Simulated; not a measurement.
Values are calculated unless marked as measured or tabulated.
Q: These are the eigenvalues of the occupied orbitals of an atom or ion with whole-number occupations (hartree). Level of theory: non-relativistic Kohn-Sham, TPSS, spin-polarised, spherical densities, point nucleus; meta-GGA in the generalised Kohn-Sham scheme (a radial shooting solver on a logarithmic mesh with Libxc functionals).

1s up: -3475.853
1s down: -3475.762
2s up: -685.6698
2s down: -685.6349
2p up: -666.1476
2p down: -666.0755
3s up: -245.3181
3s down: -245.2622
3p up: -236.2330
3p down: -236.1537
3d up: -219.7054
3d down: -219.6218
4s up: -122.1753
4s down: -121.7193
4p up: -118.0500
4p down: -117.6053

Which element is it, and in what charge state? The configuration may be excited. Open shells, if any, are filled with parallel spins first.

A: Z = 88, radium, charge +54: Ra54+ in [Ar] 3d10 4s2 4p4. The list shows which subshells hold electrons but not how many an open one holds; the 1s level, -3475.9 hartree, gives Z - s = 83.4 by -(Z - s)^2/2, which with screening narrows Z to a few neighbours, and the depths of the outer levels then fix element, charge and occupations together.

Time and hardware: the run behind this took 0.13 s of wall time on one thread (processor not recorded).
